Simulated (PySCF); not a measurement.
Molecule: `C[Si](C)(Cl)[Si](C)(Cl)Cl`, C₃H₉Cl₃Si₂.

Molfile (atoms numbered from 1):
```
C3H9Cl3Si2
     RDKit          3D

 17 16  0  0  0  0  0  0  0  0999 V2000
   -1.5268    1.4943   -0.1725 C   0  0  0  0  0  0  0  0  0  0  0  0
   -0.8488   -0.1930    0.2607 Si  0  0  0  0  0  4  0  0  0  0  0  0
   -1.7768   -1.5858   -0.5635 C   0  0  0  0  0  0  0  0  0  0  0  0
   -0.9442   -0.4383    2.3394 Cl  0  0  0  0  0  0  0  0  0  0  0  0
    1.4204   -0.3191   -0.2641 Si  0  0  0  0  0  4  0  0  0  0  0  0
    2.5792    0.6608    0.8092 C   0  0  0  0  0  0  0  0  0  0  0  0
    1.5755    0.3410   -2.2376 Cl  0  0  0  0  0  0  0  0  0  0  0  0
    1.9963   -2.3152   -0.2163 Cl  0  0  0  0  0  0  0  0  0  0  0  0
   -0.9948    2.2864    0.3752 H   0  0  0  0  0  0  0  0  0  0  0  0
   -2.5975    1.5625    0.0746 H   0  0  0  0  0  0  0  0  0  0  0  0
   -1.4006    1.6745   -1.2519 H   0  0  0  0  0  0  0  0  0  0  0  0
   -1.7316   -1.4616   -1.6573 H   0  0  0  0  0  0  0  0  0  0  0  0
   -1.3230   -2.5540   -0.3062 H   0  0  0  0  0  0  0  0  0  0  0  0
   -2.8330   -1.5940   -0.2532 H   0  0  0  0  0  0  0  0  0  0  0  0
    2.3775    1.7372    0.6994 H   0  0  0  0  0  0  0  0  0  0  0  0
    3.6274    0.4647    0.5392 H   0  0  0  0  0  0  0  0  0  0  0  0
    2.4198    0.3766    1.8609 H   0  0  0  0  0  0  0  0  0  0  0  0
  1  2  1  0
  2  3  1  0
  2  4  1  0
  2  5  1  0
  5  6  1  0
  5  7  1  0
  5  8  1  0
  1  9  1  0
  1 10  1  0
  1 11  1  0
  3 12  1  0
  3 13  1  0
  3 14  1  0
  6 15  1  0
  6 16  1  0
  6 17  1  0
M  END
```

Geometry PBE0-D3(BJ)/def2-SVP throughout; GIAO in PySCF, gas phase, one conformer, non-relativistic; equivalent atoms averaged; basis pcSseg-1.

For orientation, PBE gives these shifts δ (against TMS, HCl at the same level): C6 7.4, C1/C3 1.8, Si5 51.0, Si2 27.3, Cl7/Cl8 85.4, Cl4 1.4, H15/H16/H17 0.81, H9/H10/H11/H12/H13/H14 0.55 ppm.

A run gave: C6 6.8, C1/C3 1.8, Si5 50.2, Si2 28.9, Cl7/Cl8 28.4, Cl4 -45.8, H15/H16/H17 0.82, H9/H10/H11/H12/H13/H14 0.56 ppm (shifts δ (against TMS, HCl at the same level)).

Which functional was used in that run?
A. PBE0
B. KT2
C. BP86
D. WP04

Answers

D. Cl7/Cl8 tells them apart best: WP04 gives 28.4, PBE0 gives 62.8, KT2 gives 88.2, BP86 gives 84.1 ppm.

Wall time of the runs with 17 atoms in the input: PBE/pcSseg-1 NMR shielding, 39 s; WP04/pcSseg-1 NMR shielding, 44 s; BP86/pcSseg-1 NMR shielding, 51 s; KT2/pcSseg-1 NMR shielding, 52 s; PBE0/pcSseg-1 NMR shielding, 58 s. They ran on one thread (processor not recorded). This isn't a like-for-like benchmark.
